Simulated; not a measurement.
Values are calculated unless marked as measured or tabulated.
Th III, configuration [Rn] 5f1 6d1. Code: a radial shooting solver on a logarithmic mesh with Libxc functionals. Model: scalar-relativistic Kohn-Sham, PBE, spin-polarised, spherical densities, point nucleus; open shells are filled with parallel spins first (spin-orbit coupling, left out, can overturn this in heavy ions).

Normalised radial functions P(r) = r R(r), r in bohr:

```
   r/bohr * 6p up, o 5f down, + 6d down (the largest magnitude, 0.808, reaches the edge; | marks zero, & curves that meet)
 0.001645                             &
 0.002247                             &
 0.003046                             &
 0.004161                             &*
 0.005684                             &*
 0.007703                             & *
  0.01052                             & *
  0.01426                             &  *
  0.01949                             &   *
  0.02662                             o+   *
  0.03608                             o +  *
  0.04929                             |o &
   0.0668                            *| o +
  0.09126                       *     |  o +
   0.1247                      *      |  +  o
    0.169                            &|         o
   0.2308                        +    |       *    o
   0.3128                       +     |        * o
   0.4274                          *  +  o
   0.5839              *    o         |       +
   0.7913        o          *         |         +
    1.081  o                          | +        *
    1.465   o              +          |                          *
    2.002        +o                   |                          *
    2.734        +        o           |              *
    3.706              +        o     |    *
    5.063                      +    o |*
    6.861                           +o*
    9.374                             &
```

6p up: eigenvalue -34.369 eV, 4 radial nodes at r = 0.0613, 0.174, 0.404, 0.928 bohr, <r> = 1.90 bohr, 90 % of the charge inside 2.73 bohr. 5f down (empty): eigenvalue -13.256 eV, 1 radial node at r = 0.461 bohr, <r> = 1.64 bohr, 90 % of the charge inside 2.70 bohr. 6d down (empty): eigenvalue -13.177 eV, 3 radial nodes at r = 0.160, 0.430, 1.13 bohr, <r> = 2.86 bohr, 90 % of the charge inside 4.25 bohr.

Timing: the run behind this took 0.39 s on one thread (processor not recorded).
